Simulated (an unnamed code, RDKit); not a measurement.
Molecule: SeF$_{2}$ (charge 0, singlet). SMILES: F[Se]F

Atoms: Se1, F2, F3. Bonds: Se1-F2, Se1-F3.

Optimised bond lengths (Å) and angles (degrees) at several levels: UFF with RDKit; HF/def2-TZVP with the unnamed code; PBE/def2-TZVP with the unnamed code.

```tsv
coordinate	UFF	HF/def2-TZVP	PBE/def2-TZVP
Se1-F2	1.827	?	1.762
F2-Se1-F3	90.6	?	97.6
```

Problem. Some entries are withheld; supply them.

Solution. 
- Se1-F2, HF/def2-TZVP: 1.693
- F2-Se1-F3, HF/def2-TZVP: 95.1
